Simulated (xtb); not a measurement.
xtb was given this input for diphosphane (P₂H₄) in a triplet state, which is an excited state (the ground state is a closed-shell singlet):
```
$ xtb mol.xyz --gfn 2 --uhf 2 --ohess --json

# file mol.xyz
6

P     -1.22513273    -0.18858373     0.40247436
P      1.15923065     0.20673919    -0.32030056
H     -1.60413451     1.03387345    -0.14579888
H     -1.45834842    -0.84719140    -0.80534801
H      1.54695439    -0.87997430     0.45161677
H      2.50405968     0.42096026    -0.73307690
```

Q: What does this run give for the total energy at the end of the optimisation, harmonic frequencies (imaginary ones negative), zero-point energy, dipole moment?

A: 
```yaml
total_energy_at_the_end_of_the_optimisation: -6.9614 Eh
harmonic frequencies (imaginary ones negative): 82, 183, 390, 398, 549, 567, 1131, 1143, 2015, 2250, 2324, 2352 cm⁻¹
zero_point_energy: 19.1 kcal/mol
dipole_moment: 1.11 D
```
